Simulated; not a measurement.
The gradient vanishes at this geometry of RuH4.

```xyz
5

Ru     0.1458    -0.1722    -0.3860
H      1.6512     0.4023     0.0459
H     -0.0609     1.3682     0.1360
H     -1.4069     0.1022     0.0983
H     -0.3294    -1.7006     0.1058
```
Charge 0, spin multiplicity 5.

Question: Is this stationary point a minimum or a saddle point for PBE/def2-TZVP with def2 ECPs, unrestricted as run? Give the evidence from the Hessian.

Answer: First-order saddle, 94i cm⁻¹. Vibrational wavenumbers (cm⁻¹): 94i, 484, 606, 734, 805, 1714 (the lowest ones). The lowest imaginary mode moves mainly H4, H3, H5, H2. Stepping along it and relaxing lowers the energy by 5.80 kJ/mol: the bonds are kept, in a shape that is four-coordinate with largest angles of 141° and 130° (that point against this one: sorted bond angles differing by up to 34°), and the point group is then Cs (minimum). At this level the state lies 243.7 kJ/mol above the end found at multiplicity 1. At this point <S²> = 6.00. Spin–orbit coupling is left out, which matters for heavy atoms.
